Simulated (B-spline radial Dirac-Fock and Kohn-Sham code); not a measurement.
**Form factor and incoherent scattering function of Es**

System: the Es atom, configuration [Rn] 5f11 6d2 (not the ground configuration).

Input file task.json (cfg lists n, l and occupation; rrms is the nuclear radius in fm):

```json
{"items": [{
  "Z": 99,
  "q": 0,
  "cfg": [[1, 0, 2], [2, 0, 2], [2, 1, 6], [3, 0, 2], [3, 1, 6], [3, 2, 10], [4, 0, 2], [4, 1, 6], [4, 2, 10], [4, 3, 14], [5, 0, 2], [5, 1, 6], [5, 2, 10], [5, 3, 11], [6, 0, 2], [6, 1, 6], [6, 2, 2]],
  "A": 252,
  "rrms": 5.8505,
  "do": ["scatter"],
  "s": [0.0, 0.09, 0.11, 0.13, 0.15, 0.18, 0.21, 0.25, 0.3, 0.35, 0.42, 0.49, 0.58, 0.69, 0.82, 0.98, 1.16, 1.37, 1.63, 1.93, 2.29, 2.72, 3.22],
  "pz": [0, 0.1, 0.2, 0.3, 0.4, 0.5, 0.6, 0.8, 1.0, 1.2, 1.4, 1.6, 1.8, 2.0, 2.5, 3.0, 4.0, 5.0, 7.0, 10.0, 15.0, 20.0, 30.0, 40.0, 60.0, 100.0],
  "hv_scatter": [1000, 2000, 8047.8, 10000, 17479.3, 30000, 50000, 100000]
}]}
```

Launch: `python xray_run.py task.json out`

Model: Dirac-Fock orbitals of the configuration average with a finite nucleus. Program: a B-spline atomic structure program. f₀ is the Fourier transform of the spherical electron density, S the Waller-Hartree incoherent function, and s = sin θ/λ.

| s (Å⁻¹) | f₀ | S |
| --- | --- | --- |
| 0 | 99.000 | 0.000 |
| 0.09 | 94.533 | 4.869 |
| 0.11 | 92.930 | 6.236 |
| 0.13 | 91.216 | 7.620 |
| 0.15 | 89.407 | 9.002 |
| 0.18 | 86.560 | 11.017 |
| 0.21 | 83.626 | 12.924 |
| 0.25 | 79.704 | 15.299 |
| 0.3 | 74.976 | 18.078 |
| 0.35 | 70.584 | 20.717 |
| 0.42 | 65.096 | 24.194 |
| 0.49 | 60.340 | 27.403 |
| 0.58 | 55.117 | 31.196 |
| 0.69 | 49.780 | 35.448 |
| 0.82 | 44.578 | 40.009 |
| 0.98 | 39.385 | 45.034 |
| 1.16 | 34.647 | 50.019 |
| 1.37 | 30.053 | 54.854 |
| 1.63 | 25.276 | 59.500 |
| 1.93 | 20.870 | 63.770 |
| 2.29 | 17.151 | 68.172 |
| 2.72 | 14.465 | 72.774 |
| 3.22 | 12.532 | 77.217 |

f₀ starts at the number of electrons, 99, and has fallen to half at s ≈ 0.70 Å⁻¹. The sum of ⟨r²⟩ over the electrons is 106.2 bohr². It fixes the forward electron scattering factor, f_e(0) = (a₀/3)Σ⟨r²⟩ = 18.725 Å.

Values without a named source are computed, but for edge energies of neutral atoms, which are taken from tables.
